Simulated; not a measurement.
Fr77+, configuration [Ne] (the NIST ground configuration).

Method: scalar-relativistic Kohn-Sham, PBE, spin-polarised, spherical densities, finite nucleus; Fermi nuclear charge, rms radius 5.6951 fm; computed with a radial shooting solver on a logarithmic mesh with Libxc functionals.

Energy parts (hartree):
| part | energy |
|---|---|
| total | -15905.5969 |
| kinetic | 19205.4352 |
| electron-nucleus | -35928.3719 |
| Hartree | 985.6039 |
| exchange-correlation | -168.2641 |

Orbitals (lengths in bohr, moments of r in powers of bohr; <r^-3> diverges for s and p1/2):
| orbital | occ. | eigenvalue (hartree) | <r^-3> | <r^4> |
|---|---|---|---|---|
| 1s | 2 | -4005.285 | - | 2.611e-07 |
| 2s | 2 | -947.3080 | - | 0.00003436 |
| 2p | 6 | -843.9486 | 38910 | 0.00002896 |

The highest occupied level is 2p at -22965 eV. The electron density at the nucleus is 4.309e+06 e/bohr^3 (large components only). Summed over all electrons, <r^2> = 0.03261 bohr^2, which gives a Langevin (diamagnetic) susceptibility term of -0.0258 x 10^-6 cm^3/mol.

The run behind this took 0.1 s (wall time) on one thread (processor not recorded).
